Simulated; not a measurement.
`O[Si](O)(O)CF` + `C=CS` → `C=CS[Si](O)(O)O` + `CF`  (ligand exchange at the Si–C bond)

Isolated molecules relaxed with PBE0-D4/def2-TZVP; ΔE leaves out vibrations. CCSD(T)/CBS adds triple-zeta CCSD(T) − MP2 to the extrapolated MP2 energy (def2 sets, frozen cores). This one scheme is used for every species. Functionals use def2-TZVPP. B3LYP here is the variant with VWN-RPA as its local correlation; programs differ in this. One conformer a species, not always the lowest.

CCSD(T)/CBS gives -18.4 kcal/mol.

Question: Another level gave -15.3 kcal/mol. Which?
A. B3LYP/def2-TZVPP
B. PBE0-D4/def2-TZVPP
C. ωB97X-V/def2-TZVPP
D. MP2/def2-TZVPP

Answer: A. B3LYP -15.3, PBE0-D4 -19.0, ωB97X-V -17.4, MP2/def2-TZVPP -20.0 kcal/mol.

Largest T1 diagnostic among the species: 0.012.

The D4 term adds −2.9 kcal/mol with B3LYP and −1.6 kcal/mol with PBE0; it sums over pairs of atoms, weighted by their polarisabilities, and B3LYP, whose exchange is more repulsive, gets the larger term. In def2-TZVPP, CCSD(T) changes the Hartree–Fock value by −2.0 kcal/mol (the triples alone add −0.9 kcal/mol) and MP2 changes it by −3.9 kcal/mol.

CCSD(T)/CBS has its own doubt, a few kJ/mol and more with outer-core shells, so smaller differences from it don't rank the levels.

Wall-clock times of runs on species here: PBE0-D4/def2-TZVP relaxation (4 runs), 4.2 to 55 s each. They ran on 2 to 4 threads of various AMD EPYC, Arm Neoverse and Intel Xeon processors (where recorded), plus one NVIDIA H100 GPU for one of the runs. Some shared hosts and GPUs; development build.
